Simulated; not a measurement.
Consider the cleavage of the Si–Si bond: `O[SiH2][Si](O)(Cl)Cl` + CH₃OH → `CO[Si](O)(Cl)Cl` + `O[SiH3]`.

Calculated with an electronic-structure code (gas phase, PBE0-D4/def2-TZVP geometries, no zero-point term in ΔE). CCSD(T)/CBS adds triple-zeta CCSD(T) − MP2 to the extrapolated MP2 energy (def2 sets, frozen cores). This one scheme is used for every species. DFT in def2-TZVPP. Each species was taken in one conformer, which may not be the lowest.

`O[SiH2][Si](O)(Cl)Cl`:

```xyz
10

O    -0.073   -0.059    2.275
Si    0.146   -1.001    0.943
Si    0.254    0.319   -0.988
O    -1.039    1.315   -0.954
Cl    1.975    1.437   -1.092
Cl    0.219   -0.848   -2.681
H    -0.803    0.564    2.261
H     1.425   -1.723    1.132
H    -0.961   -1.979    0.748
H    -1.143    1.975   -1.644
```

CH₃OH:

Cartesian coordinates in Å:
```
C 0.327 -0.134 -0.042
O -0.978 -0.039 0.480
H 0.803 -0.990 0.438
H 0.930 0.757 0.176
H 0.333 -0.304 -1.125
H -1.416 0.710 0.073
```

`CO[Si](O)(Cl)Cl`:

Cartesian coordinates in Å:
```
C 0.386 -1.605 -0.070
O 0.698 -0.225 -0.057
Si -0.360 0.992 -0.081
O 0.425 2.403 -0.014
Cl -1.648 0.779 1.493
Cl -1.445 0.999 -1.794
H -0.129 -1.878 -0.995
H 1.323 -2.158 -0.009
H -0.243 -1.872 0.784
H 0.992 2.564 0.742
```

`O[SiH3]`:

Cartesian coordinates in Å:
```
O 1.273 -0.101 0.103
Si -0.372 -0.015 0.134
H 1.716 0.095 -0.723
H -0.857 1.352 -0.203
H -0.771 -0.363 1.516
H -0.990 -0.969 -0.828
```

```
             level  ΔE (kcal/mol)  difference from CCSD(T)/CBS
            PBE-D4          -22.6                          6.7
         r2SCAN-D4          -28.4                          0.9
           ωB97X-V          -28.7                          0.6
               PBE          -22.7                          6.6
            r2SCAN          -28.4                          0.9
              PBE0          -25.2                          4.1
     HF/def2-TZVPP          -34.3                         -5.0
    MP2/def2-TZVPP          -31.4                         -2.1
SCS-MP2/def2-TZVPP          -31.8                         -2.5
   CCSD/def2-TZVPP          -30.6                         -1.3
CCSD(T)/def2-TZVPP          -30.0                         -0.7
     HF/def2-QZVPP          -34.7                         -5.4
    MP2/def2-QZVPP          -31.2                         -1.9
      HF/CBS(def2)          -34.8                         -5.5
     MP2/CBS(def2)          -30.7                         -1.4
    CCSD/CBS(def2)          -29.9                         -0.6
       CCSD(T)/CBS          -29.3                            0
```

Largest T1 diagnostic among the species: 0.011.

From PBE to PBE0 (25 % exact exchange), in def2-TZVPP and without D4, ΔE moves by −2.5 kcal/mol. In def2-TZVPP, CCSD(T) changes the Hartree–Fock value by +4.3 kcal/mol (the triples alone add +0.6 kcal/mol) and MP2 changes it by +2.9 kcal/mol.

CCSD(T)/CBS has its own doubt, a few kJ/mol and more with outer-core shells, so smaller differences from it don't rank the levels.

Wall times of runs on species here (6 to 10 atoms): PBE0-D4/def2-TZVPP single point (4 runs), 1 to 2.3 s each on 2 threads, plus one NVIDIA H100 GPU for 2 of the runs; r2SCAN-D4/def2-TZVPP single point (4 runs), 2 to 3.4 s each on 2 threads, plus one NVIDIA H100 GPU for 2 of the runs; wB97X-V/def2-TZVPP single point (4 runs), 2.1 to 4 s each on 2 threads, plus one NVIDIA H100 GPU for 2 of the runs; CCSD(T)/def2-TZVPP single point (4 runs), 3.3 to 6.5 s each on 2 threads, plus one NVIDIA H100 GPU for 2 of the runs; PBE0-D4/def2-TZVP relaxation (4 runs), 6 to 48 s each on 2 threads, plus one NVIDIA H100 GPU for 2 of the runs; CCSD(T)/def2-QZVPP single point, 87 s on 2 threads. The processor was AMD EPYC 7R13 (where recorded). Some hosts and some GPUs were shared, so the times are rough. The program was a development build.
